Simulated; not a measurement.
Fe II, configuration [Ar] 3d4 4s2 4p1 (not the ground configuration).

Calculated with a radial shooting solver on a logarithmic mesh with Libxc functionals: scalar-relativistic Kohn-Sham, r2SCAN, spin-unpolarised, spherical densities, finite nucleus; meta-GGA in the generalised Kohn-Sham scheme; Fermi nuclear charge, rms radius 3.7377 fm.

Energy parts (eV):
part                      energy
total                 -34599.457
kinetic                35016.210
electron-nucleus      -82167.491
Hartree                14043.245
exchange-correlation   -1491.422

Orbitals (lengths in bohr, moments of r in powers of bohr; r(max) is where P^2 peaks; r(90%) holds 90 % of the orbital's charge):
orbital	occ.	eigenvalue (eV)	r(90%)	<r^4>	r(max)	<r^2>
1s	2	-7048.702	0.104	0.00005451	0.03827	0.004599
2s	2	-855.9900	0.413	0.01228	0.2221	0.08380
2p	6	-731.7389	0.385	0.009445	0.1799	0.06810
3s	2	-121.4446	1.19	0.8487	0.6952	0.7293
3p	6	-85.6130	1.27	1.137	0.7058	0.8151
3d	4	-29.5177	1.60	3.140	0.6840	1.162
4s	2	-16.8584	3.59	70.21	2.100	6.725
4p	1	-10.2904	4.29	144.7	2.451	9.497

The highest occupied level is 4p at -10.290 eV. Summed over all electrons, <r^2> = 34.53 bohr^2, which gives a Langevin (diamagnetic) susceptibility term of -27.3 x 10^-6 cm^3/mol. The density falls to 0.001 e/bohr^3 at r = 4.29 bohr.

Run time: the calculation behind this took 0.1 s of wall time on one thread (processor not recorded).
